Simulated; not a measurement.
The same hydrolysis along the group C, Ge, Sn.

Gas-phase electronic energies from the program, PBE0-D4/def2-TZVP geometries. CBS: MP2 limit from def2 TZ/QZ plus the TZ coupled-cluster correction, frozen cores. This one scheme is used for every species. DFT in def2-TZVPP. B3LYP here is the variant with VWN-RPA as its local correlation; programs differ in this. Elements past krypton have def2 core potentials. For Ge, Sn outer-core shells are correlated without core-valence functions, which leaves a few kJ/mol of doubt a bond. Scalar relativity is left out up to krypton. One conformer a species, not always the lowest.

```
                                                 reaction  B3LYP-D4 (kJ/mol)
                       `OC(Cl)Cl` + H₂O → `OC(O)Cl` + HCl                -11
`[OH][GeH]([Cl])[Cl]` + H₂O → `[OH][GeH]([OH])[Cl]` + HCl                 35
`[OH][SnH]([Cl])[Cl]` + H₂O → `[OH][SnH]([OH])[Cl]` + HCl                 64
```

Q: Give the CCSD(T)/CBS values in the same order. (Best estimate.)

A: Computed: -8, 34, 64 kJ/mol.

Largest T1 diagnostic: 0.013, for `[OH][SnH]([OH])[Cl]`.

Wall times of runs on species here (2 to 7 atoms): PBE0-D4/def2-TZVPP single point (8 runs), 0.2 to 5.5 s each; PBE0-D4/def2-TZVP vibrational analysis (7 runs), 0.8 s to 1.8 min each. They ran on 2 threads of AMD EPYC 7R13 or Arm Neoverse V2 (where recorded). Some hosts were shared, and the program was a development build.
